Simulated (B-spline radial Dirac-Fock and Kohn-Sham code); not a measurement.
**Atomic dubnium: differential elastic cross section for electrons at 4.7 keV**

Model: relativistic (Dirac) partial waves in the static field of the Dirac-Fock atom with Furness-McCarthy exchange, without polarisation or absorption potentials. Program: a radial finite-basis atomic code.

```
θ (°)  dσ/dΩ (Å²/sr)  Sherman function
    0            101             0.000
  0.5           97.6             0.000
    1           87.4             0.000
    2           59.1             0.000
    4           21.0             0.000
    8           3.79             0.001
   12           1.14             0.005
   16          0.513             0.006
   24          0.178            -0.016
   32         0.0824            -0.042
   45         0.0351             0.056
   60         0.0152             0.138
   75        0.00826            -0.245
   90        0.00977            -0.185
  105         0.0101             0.153
  120        0.00440             0.526
  135        0.00238            -0.352
  150         0.0168            -0.248
  165         0.0420            -0.092
  180         0.0549             0.000
```

Question: What integrated cross sections go with this distribution?

Answer: The total elastic cross section is 1.64 Å², the first transport cross section 0.170 Å² and the second, weighted with (3/2) sin²θ, 0.200 Å². The mean deflection is ⟨1 − cos θ⟩ = 0.104, and 4.1 % of the collisions scatter beyond 90°.

On this grid of angles the cross section has minima near 75°, 135°.

Values without a named source are computed, but for edge energies of neutral atoms, which are taken from tables.
